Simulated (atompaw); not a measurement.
## How hard is this fermium PAW (atompaw) potential?

```json
{
  "Element": "fermium (Fm)",
  "Generator": "atompaw 4.2.0.5",
  "Type": "PAW",
  "Functional": "PBEsol",
  "Relativity": "scalar-relativistic",
  "Frozen core": "[Xe] 4f14 5d10 5f11",
  "Valence charge": "11",
  "Reference configuration": "6s2 6p6 6d1 7s2 7p0",
  "Partial waves": "6s (bound): rc 1.40 bohr; 7s (bound): rc 1.80 bohr; 6p (bound): rc 2.55 bohr; 7p (bound, empty): rc 3.00 bohr; 6d (bound): rc 3.00 bohr; 6d channel at 0.95 Ry: rc 3.00 bohr",
  "Local potential": "bessel scheme, radius 2.55 bohr",
  "Core correction": "smooth core density matched at 3.00 bohr",
  "Augmentation charge": "sinc compensation charge, radius 2.55 bohr; PAW radius 3.00 bohr; waves and projectors: custom rrkj vanderbiltortho"
}
```

The pseudo-atom Hamiltonian at the reference potential is diagonalised in spherical Bessel functions j_l(qr) that vanish at 20 bohr, with q² up to the cutoff. All-electron valence levels (Ry): 6s -4.7325, 7s -0.3603, 6p -2.0751, 7p -0.0783, 6d -0.1194.

How do the lowest levels (Ry) of each channel move with the cutoff, and are there ghosts?

| cutoff (Ry) | s #1 | s #2 | p #1 | p #2 | p #3 | d #1 | f #1 | f #2 | Σ f·Δε (mRy) |
| --- | --- | --- | --- | --- | --- | --- | --- | --- | --- |
| 8 | -4.6753 | -0.3305 | -2.0267 | -0.0782 | 0.0481 | -0.1160 | 0.0971 | 0.2133 | 467.9 |
| 12 | -4.7274 | -0.3516 | -2.0741 | -0.0782 | 0.0481 | -0.1193 | 0.0971 | 0.2133 | 34.1 |
| 15 | -4.7304 | -0.3560 | -2.0746 | -0.0783 | 0.0481 | -0.1193 | 0.0971 | 0.2133 | 16.0 |
| 21 | -4.7309 | -0.3596 | -2.0750 | -0.0783 | 0.0481 | -0.1194 | 0.0971 | 0.2133 | 5.4 |
| 25 | -4.7310 | -0.3600 | -2.0751 | -0.0783 | 0.0481 | -0.1194 | 0.0971 | 0.2133 | 4.1 |
| 35 | -4.7318 | -0.3603 | -2.0751 | -0.0783 | 0.0481 | -0.1194 | 0.0971 | 0.2133 | 1.6 |
| 40 | -4.7322 | -0.3603 | -2.0751 | -0.0783 | 0.0481 | -0.1194 | 0.0971 | 0.2133 | 0.9 |
| 50 | -4.7323 | -0.3603 | -2.0751 | -0.0783 | 0.0481 | -0.1194 | 0.0971 | 0.2133 | 0.7 |
| 400 | -4.7326 | -0.3603 | -2.0751 | -0.0783 | 0.0481 | -0.1194 | 0.0971 | 0.2133 | 0.0 |

Result: no extra level below or beside the all-electron valence levels (s, p, d, f tested); 10 mRy is reached at 18 Ry and 1 mRy at 40 Ry.

The atompaw run behind this took 21 s of wall time on one thread of AMD EPYC 7R43. Command: `atompaw < Fm.input > Fm.log`. The machine was shared with other jobs, which can slow a run.
